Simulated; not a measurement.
Reactions of `OC([SiH3])[SiH2]Cl`.

Isolated molecules relaxed with PBE0-D4/def2-TZVP; ΔE leaves out vibrations. CBS: MP2 limit from def2 TZ/QZ plus the TZ coupled-cluster correction, frozen cores. This one scheme is used for every species. DFT in def2-TZVPP. For Ge outer-core shells are correlated without core-valence functions, which leaves a few kJ/mol of doubt a bond. Scalar relativity is left out up to krypton. One conformer a species, not always the lowest.

| reaction | CCSD(T)/CBS(def2) (eV) |
| --- | --- |
| `OC([SiH3])[SiH2]Cl` + `[F][GeH]1[CH2][O]1` → `Cl[SiH2][GeH]1[CH2][O]1` + `OC(F)[SiH3]` | 0.88 |
| `OC([SiH3])[SiH2]Cl` → `CO[SiH2][SiH2]Cl` | -1.01 |
| `OC([SiH3])[SiH2]Cl` + `ClC[SiH2]Cl` → `Cl[SiH2]C[SiH2]Cl` + `OC([SiH3])Cl` | -0.44 |
| `OC([SiH3])[SiH2]Cl` → `C[Si](O)([SiH3])Cl` | -2.34 |
| `OC([SiH3])[SiH2]Cl` + H₂O → `OC(O)[SiH3]` + `[SiH3]Cl` | 0.62 |
| `OC([SiH3])[SiH2]Cl` → `O[SiH2]C([SiH3])Cl` | ? |
| `OC([SiH3])[SiH2]Cl` + `CSBO` → `CSBO[SiH3]` + `OC[SiH2]Cl` | -0.99 |
| `OC([SiH3])[SiH2]Cl` + `OC(S)S` → `OC([SiH3])(S)S` + `OC[SiH2]Cl` | ? |
| `OC([SiH3])[SiH2]Cl` + `C=C[SiH](F)F` → `F[SiH](F)/C=C\[SiH3]` + `OC[SiH2]Cl` | 0.04 |
| `OC([SiH3])[SiH2]Cl` + `O[SiH](F)[S][GeH3]` → `O[SiH](F)S[SiH2]Cl` + `O[CH]([SiH3])[GeH3]` | ? |

Fill in the missing values. (An estimate is asked.)

Computed: `OC([SiH3])[SiH2]Cl` → `O[SiH2]C([SiH3])Cl`: -0.45 eV; `OC([SiH3])[SiH2]Cl` + `OC(S)S` → `OC([SiH3])(S)S` + `OC[SiH2]Cl`: +0.16 eV; `OC([SiH3])[SiH2]Cl` + `O[SiH](F)[S][GeH3]` → `O[SiH](F)S[SiH2]Cl` + `O[CH]([SiH3])[GeH3]`: +0.01 eV.

Largest T1 diagnostic: 0.014, for `[F][GeH]1[CH2][O]1`.

Wall times of runs on species here (3 to 12 atoms): PBE0-D4/def2-TZVPP single point (23 runs), 0.2 to 13 s each on 2 to 4 threads, plus one NVIDIA H100 GPU for 2 of the runs; PBE0-D4/def2-TZVP vibrational analysis (18 runs), 0.8 s to 4 min each on 2 to 4 threads, plus one NVIDIA H100 GPU for one of the runs. They ran on various AMD EPYC, Arm Neoverse and Intel Xeon processors (where recorded). Some hosts and some GPUs were shared, so the times are rough. The program was a development build.
